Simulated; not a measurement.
`CB[Se]C` + `C[N](C)[InH][F]` → `C[Se]B(C)F` + `C[N](C)[InH2]` at 600 K and 1 bar (redistribution).

Isolated molecules relaxed with PBE0-D4/def2-TZVP; ΔE leaves out vibrations. CCSD(T)/CBS adds triple-zeta CCSD(T) − MP2 to the extrapolated MP2 energy (def2 sets, frozen cores). Elements past krypton have def2 core potentials. For In, Se outer-core shells are correlated without core-valence functions, which leaves a few kJ/mol of doubt a bond. Scalar relativity is left out up to krypton. Each species was taken in one conformer, which may not be the lowest.

```csv
species,CCSD(T)/CBS energy (Eh),H − E (kJ/mol),S (J/(mol·K))
`CB[Se]C`,-2505.84508,287.0,428.2
`C[N](C)[InH][F]`,-424.64012,301.6,472.2
`C[Se]B(C)F`,-2605.10413,277.0,462.2
`C[N](C)[InH2]`,-325.40049,307.2,431.8
```

H − E and S are ideal-gas, rigid-rotor, harmonic terms from PBE0-D4/def2-TZVP, for one conformer and one mirror image of each species. 1 Eh = 2625.50 kJ/mol, R = 8.31446 J/(mol·K).

Task: By hand: ΔE, ΔH, ΔS and ΔG.

Result: ΔE = (-2605.10413) + (-325.40049) − (-2505.84508) − (-424.64012) = -0.01942 Eh = -51.0 kJ/mol. Δ(H − E) = 277.0 + 307.2 − 287.0 − 301.6 = -4.4, so ΔH = -55.4 kJ/mol. ΔS = 462.2 + 431.8 − 428.2 − 472.2 = -6.4 J/(mol·K). ΔG = -55.4 − 600 × (-6.4)/1000 = -51.6 kJ/mol.

Task: By hand: the equilibrium constant, and the temperature at which ΔG would vanish if ΔH and ΔS stayed fixed.

Result: log₁₀ K = −ΔG/(RT ln 10) = 4.5. ΔG = 0 at ΔH/ΔS = 8656 K, far beyond where these terms or the molecules hold.

The number of gas molecules stays the same, so ΔS is small and ΔH decides. A doubt of 5 kJ/mol in ΔE shifts log₁₀ K by 0.4 here. Other conformers and mirror images would add mixing entropy, several J/(mol·K) or more a flexible species. Modes under 60 cm⁻¹, often nearly free rotors, make the harmonic entropy too high. These are equilibria of isolated gas molecules and say nothing of rates. Largest T1 diagnostic: 0.017 (customary marks: 0.02 for closed shells, 0.045 for open ones).

Wall-clock times of runs on species here (11 to 12 atoms): PBE0-D4/def2-TZVP relaxation (4 runs), 21 to 50 s each; PBE0-D4/def2-TZVP vibrational analysis (4 runs), 2 to 5.4 min each. They ran on 4 threads of Intel Xeon Platinum 8375C or Intel Xeon Platinum 8488C (where recorded). Some hosts were shared, so the times are rough. The program was a development build.
